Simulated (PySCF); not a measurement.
## Ionisation energy of Po²⁺ by level of theory

Po²⁺ [Xe] 4f14 5d10 6s2 6p2 (3P) → Po³⁺ [Xe] 4f14 5d10 6s2 6p1 (2P), as a difference of total energies. Computed with PySCF 2.14 in x2c-TZVPPall, with the spin-free X2C one-electron Hamiltonian (Gaussian nucleus). Correlated levels: valence and next inner shell: [Kr] 4d10 4f14 frozen. The calculations carry no spin-orbit coupling.

| method | ionisation energy (eV) |
| --- | --- |
| UHF | 25.652 |
| MP2 (valence and next inner shell) | 26.145 |
| SCS-MP2 (valence and next inner shell) | 26.006 |
| CCSD (valence and next inner shell) | 26.073 |
| CCSD(T) (valence and next inner shell) | 26.094 |

Problem. How much does correlation contribute at CCSD(T) (valence and next inner shell)?

Solution. 26.094 − (25.652) = 0.442 eV, measured against UHF.

Spin-orbit coupling is strong in these open shells (close to jj coupling). The scalar numbers leave it out and a first-order estimate fails, so it can dominate the gap to the real levels.

Errors of the correlated levels include the incompleteness of this basis and the frozen core.

For comparison: 27.3 ± 0.7 eV (semi-empirical (NIST evaluation); NIST Atomic Spectra Database, ionization energies).
